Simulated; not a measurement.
Ga+, 30 electrons, occupied as [Ar] 3d10 4s2. Method: scalar-relativistic Kohn-Sham, MS2 meta-GGA, spin-unpolarised, spherical densities, finite nucleus; meta-GGA in the generalised Kohn-Sham scheme; Fermi nuclear charge, rms radius 3.9973 fm; computed with a radial shooting solver on a logarithmic mesh with Libxc functionals.

Unscreened Slater integrals over Kohn-Sham orbitals (cm^-1). Empty in this configuration: 4p.

integral    value
F0(4s,4s)   89362
F0(4s,3d)  113660
G2(4s,3d)   11752
F0(4s,3p)  115470
G1(4s,3p)  6232.5
F0(4s,3s)  115820
G0(4s,3s)  4469.6
F0(4s,4p)   78098
G1(4s,4p)   50217
F0(3d,3d)  253540
F2(3d,3d)  116520
F4(3d,3d)   72351
F0(3d,3p)  270810
F2(3d,3p)  127460
G1(3d,3p)  156840
G3(3d,3p)   95356
F0(3d,3s)  275830
G2(3d,3s)  119060
F0(3d,4p)   91864
F2(3d,4p)   17322
G1(3d,4p)  6964.0
G3(3d,4p)  5713.9
F0(3p,3p)  292550
F2(3p,3p)  146400
F0(3p,3s)  298160
G1(3p,3s)  197520
F0(3p,4p)   92865
F2(3p,4p)   14011
G0(3p,4p)  3171.6
G2(3p,4p)  3593.7
F0(3s,3s)  304290
F0(3s,4p)   93056
G1(3s,4p)  3572.5
F0(4p,4p)   70448
F2(4p,4p)   36670

The run behind this took 0.09 s (wall time) on one thread (processor not recorded).
